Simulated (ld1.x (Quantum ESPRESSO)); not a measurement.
Values are calculated unless marked as measured or tabulated.
Hardness and transferability of assorted potentials

Generated with ld1.x 7.5 (TM, RRKJ, ultrasoft, PAW), atompaw 4.2 or ONCVPSP 4.0.1. The cutoff is in Ry: for ld1.x and atompaw files where the sum of valence levels is converged to 10 mRy in a Bessel basis, for ONCV files where the hardest occupied wave has 1 mHa per electron of residual kinetic energy. The error is the largest all-electron minus pseudo excitation energy over each file’s own four to seven test configurations (ionisations up to +4, promotions, holes and added fractions of an electron), all of which were solved. The labels leave out finer settings (local radius, basis sizes, second energies), which also bear on the numbers. Spin-polarised tests are not counted. The rows are a selection from randomly drawn settings: files with unsolved tests, undetermined cutoffs or missed reference levels are left out.

A true bound ghost makes a file unfit for plane-wave use even where its test errors are small: the radial tests pick states by their node count and pass the ghost by.

| element | potential | cutoff (Ry) | largest error (meV) | bound ghosts |
| --- | --- | --- | --- | --- |
| Ru | TM, PBE, non-relativistic, rc 2.45/2.80/1.50 (spd), local s, core correction yes, reference 4d6.5 5s0 5p0 | 55 | -95 | none |
| Te | TM, PBE, fully relativistic, rc 1.90/1.95 (sp), local s, core correction no, reference 5s2 5p4 | 30 | -37 | none |
| Te | TM, BLYP, scalar-relativistic, rc 1.90/1.70/1.50 (spd), local p, core correction yes, reference 5s2 5p4 | 40 | -92 | s, d |
| Fr | RRKJ, PBE, scalar-relativistic, rc 2.90/3.60/4.20 (spd), local smoothed, core correction no, reference 6s2 6p6 6d0 7s0 7p0 | 15 | +153 | none |

Question: Fill in the row for Hf: RRKJ, PBE, scalar-relativistic, rc 2.90/3.00/2.10 (spd), local p, core correction no, reference 5d2 6s0.5 6p0.

Answer: cutoff 21 Ry, largest error +261 meV, bound ghosts: none.

Question: Fill in the row for I: PAW, PBE, scalar-relativistic, rc 1.75/1.80/1.50 (spd), local smoothed, core correction yes, reference 4d10 5s2 5p5.

Answer: cutoff 70 Ry, largest error -144 meV, bound ghosts: none.

Question: Fill in the row for Co: PAW, PBE, scalar-relativistic, rc 1.20/1.35/1.65 (spd), local smoothed, core correction yes, reference 3s2 3p6 3d7.5 4s1.5 4p0.

Answer: cutoff 55 Ry, largest error +12 meV, bound ghosts: none.

Timing: 7 timed runs behind this took 1.1 to 3.2 s of wall time each (median 2.2 s), on one thread (processor not recorded).
